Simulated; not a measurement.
Reaction (ligand exchange at the Hf–N bond): `C[NH][Hf]([F])([F])[F]` + NH₃ → `[NH2][Hf]([F])([F])[F]` + CH₃NH₂

Program: an electronic-structure code. Geometries: PBE0-D4/def2-TZVP. ΔE: electronic, gas phase. CCSD(T)/CBS adds triple-zeta CCSD(T) − MP2 to the extrapolated MP2 energy (def2 sets, frozen cores). This one scheme is used for every species. Functionals use def2-TZVPP. B3LYP here is the variant with VWN-RPA as its local correlation; programs differ in this. HSE06 is defined as in plane-wave codes. Elements past krypton have def2 core potentials. For Hf outer-core shells are correlated without core-valence functions, which leaves a few kJ/mol of doubt a bond. One conformer a species, not always the lowest.

```csv
level,ΔE (kJ/mol),difference from CCSD(T)/CBS
LDA (SPW92),3.8,-0.4
PBE-D4,4.2,0.0
BLYP-D4,4.4,0.2
r2SCAN-D4,3.4,-0.8
B97M-V,2.8,-1.4
PBE0-D4,2.8,-1.4
B3LYP-D4,3.2,-1.0
r2SCANh-D4,2.9,-1.3
r2SCAN0-D4,2.2,-2.0
HSE06-D4,2.9,-1.3
BHLYP-D4,1.8,-2.4
CAM-B3LYP-D4,1.1,-3.1
ωB97X-V,1.4,-2.8
B2PLYP,2.5,-1.7
PBE-QIDH,3.0,-1.2
revPBE,1.4,-2.8
BLYP,0.7,-3.5
r2SCAN,2.7,-1.5
B3LYP,0.0,-4.2
r2SCANh,2.2,-2.0
r2SCAN0,1.3,-2.9
HSE06,1.0,-3.2
BHLYP,-1.5,-5.7
CAM-B3LYP,-1.0,-5.2
LC-ωPBE,-1.3,-5.5
RPA@PBE/def2-TZVPP,6.3,2.1
HF/def2-SVP,-3.2,-7.4
MP2/def2-SVP,8.1,3.9
CCSD/def2-SVP,5.6,1.4
CCSD(T)/def2-SVP,7.2,3.0
HF/def2-TZVPP,-4.7,-8.9
MP2/def2-TZVPP,7.2,3.0
SCS-MP2/def2-TZVPP,5.3,1.1
CCSD/def2-TZVPP,3.8,-0.4
CCSD(T)/def2-TZVPP,5.6,1.4
HF/def2-QZVPP,-4.9,-9.1
MP2/def2-QZVPP,6.3,2.1
HF/CBS(def2),-5.0,-9.2
MP2/CBS(def2),5.7,1.5
CCSD/CBS(def2),2.4,-1.8
CCSD(T)/CBS,4.2,0
```

Largest T1 diagnostic among the species: 0.016.

At CCSD(T), def2-SVP lies +3.0 kJ/mol from the extrapolated value and def2-TZVPP +1.4 kJ/mol. The D4 term adds +3.2 kJ/mol with B3LYP and +1.9 kJ/mol with PBE0; it sums over pairs of atoms, weighted by their polarisabilities, and B3LYP, whose exchange is more repulsive, gets the larger term.

CCSD(T)/CBS has its own doubt, a few kJ/mol and more with outer-core shells, so smaller differences from it don't rank the levels.

Wall times of runs on species here (4 to 10 atoms): BLYP-D4/def2-TZVPP single point (4 runs), 0.46 to 2.4 s each on 2 to 4 threads; BHLYP-D4/def2-TZVPP single point (4 runs), 0.97 to 3.5 s each on 2 to 4 threads; r2SCANh-D4/def2-TZVPP single point (4 runs), 1.2 to 6 s each on 2 to 4 threads; CCSD(T)/def2-SVP single point (4 runs), 0.51 to 21 s each on 2 to 4 threads; CCSD(T)/def2-QZVPP single point, 10 s on 2 threads; CCSD(T)/def2-TZVPP single point (4 runs), 1.6 s to 9 min each on 2 to 4 threads. They ran on various AMD EPYC and Arm Neoverse processors (where recorded). Some hosts were shared, and the program was a development build.
